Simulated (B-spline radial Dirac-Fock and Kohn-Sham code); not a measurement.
No⁶⁺: M4-N45N45 lines in intermediate coupling

System: nobelium as No⁶⁺, [Rn] 5f10.

These are calculated numbers from an atomic code on a B-spline grid; the model is relaxed Dirac-Fock hole states (ΔSCF) with Breit and QED corrections and a finite nucleus. The two-hole levels come from diagonalising the Coulomb interaction among the jj configurations; intensities are independent-particle Coulomb rates. Kinetic energies are from the vacuum level. Correlation energy is missing from these numbers. Open outer shells are spectators and are not coupled to the holes.

```tsv
kinetic energy (eV)	J	leading jj holes (weight)	leading LS term (weight)
2571.5	0	N4N4 (1.00)	³P0 (0.54)
2585.2	2	N4N4 (1.00)	³F2 (0.63)
2653.7	4	N4N5 (1.00)	¹G4 (0.84)
2654.6	1	N4N5 (1.00)	³P1 (1.00)
2657.0	2	N4N5 (1.00)	³P2 (0.51)
2662.4	3	N4N5 (1.00)	³F3 (1.00)
2718.7	0	N5N5 (1.00)	¹S0 (0.54)
2730.4	2	N5N5 (1.00)	¹D2 (0.48)
2735.2	4	N5N5 (1.00)	³F4 (0.84)
```

The intensity is shared as follows: 2653.7 eV 28.7 %, 2585.2 eV 25.8 %, 2662.4 eV 14.3 %, 2657.0 eV 13.3 %, 2654.6 eV 8.9 %, 2571.5 eV 8.5 %, 2730.4 eV 0.4 %, 2735.2 eV 0.2 %, 2718.7 eV 0.1 %.

The strongest line, by its leading LS label ¹G4, lies at 2653.7 eV. The mean weight of the leading component is 1.00 in jj and 0.71 in LS coupling, so jj labels describe these levels better.

Run: 81 s of CPU time on 1 thread of Intel(R) Xeon(R) Platinum 8259CL CPU @ 2.50GHz (shared host), peak memory 0.63 GiB.
